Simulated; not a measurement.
Hs, 108 electrons, occupied as [Rn] 5f13 6d7 7s2 (not the ground configuration). Method: scalar-relativistic Kohn-Sham, SCAN, spin-unpolarised, spherical densities, finite nucleus; meta-GGA in the generalised Kohn-Sham scheme; Fermi nuclear charge, rms radius 5.97 fm (estimated from 0.836 A^(1/3) + 0.57 fm); computed with a radial shooting solver on a logarithmic mesh with Libxc functionals.

X-ray form factor f0, the Fourier transform of the density (f0(0) = 108):

sin(theta)/lambda (1/angstrom)  f0 (electrons)
0.05                                   106.533
0.1                                    102.692
0.15                                    97.635
0.2                                     92.298
0.25                                    87.137
0.3                                     82.295
0.4                                     73.608
0.5                                     66.169
0.6                                     59.851
0.8                                     49.945
1                                       42.718
1.25                                    36.136
1.5                                     31.131
2                                       23.314

The run behind this took 0.17 s of wall time on one thread (processor not recorded).
